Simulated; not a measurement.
Reaction (ligand exchange at the Si–C bond): `C[SiH2][GeH2][OH]` + H₂S → `[OH][GeH2][SiH2]S` + CH₄

Calculated with an electronic-structure code (gas phase, PBE0-D4/def2-TZVP geometries, no zero-point term in ΔE). CBS: MP2 limit from def2 TZ/QZ plus the TZ coupled-cluster correction, frozen cores. This one scheme is used for every species. Functionals use def2-TZVPP. B3LYP here is the variant with VWN-RPA as its local correlation; programs differ in this. For Ge outer-core shells are correlated without core-valence functions, which leaves a few kJ/mol of doubt a bond. Scalar relativity is left out up to krypton. Each species was taken in one conformer, which may not be the lowest.

| level | ΔE (kcal/mol) |
| --- | --- |
| PBE-D4 | -16.6 |
| B2PLYP | -16.1 |
| B3LYP | -15.6 |
| HF/def2-TZVPP | -15.3 |
| MP2/def2-TZVPP | -16.7 |
| CCSD(T)/def2-TZVPP | -15.4 |
| SCS-MP2/def2-QZVPP | -16.3 |
| CCSD/CBS(def2) | -15.8 |

(1) What does CCSD(T)/CBS give? (Best estimate.)

Largest T1 diagnostic among the species: 0.012.

Results:

(1) The calculation gave: -16.2 kcal/mol. The listed levels differ from it by -0.4, 0.1, 0.6, 0.9, -0.5, 0.8, -0.1, 0.4 kcal/mol.

The D4 term adds −0.9 kcal/mol with B3LYP and −0.4 kcal/mol with PBE0; it sums over pairs of atoms, weighted by their polarisabilities, and B3LYP, whose exchange is more repulsive, gets the larger term.

CCSD(T)/CBS has its own doubt, a few kJ/mol and more with outer-core shells, so smaller differences from it don't rank the levels.

Wall-clock times of runs on species here (3 to 12 atoms): PBE-D4/def2-TZVPP single point (4 runs), 0.2 to 7.5 s each; PBE0-D4/def2-TZVP vibrational analysis (3 runs), 1.7 s to 5.6 min each; PBE0-D4/def2-TZVP relaxation (4 runs), 0.6 s to 4 min each; CCSD(T)/def2-TZVPP single point (4 runs), 0.3 s to 5.1 min each. They ran on 2 to 4 threads of AMD EPYC 7R43 or Intel Xeon at 2.5 GHz (where recorded). Some hosts were shared, so the times are rough. The program was a development build.
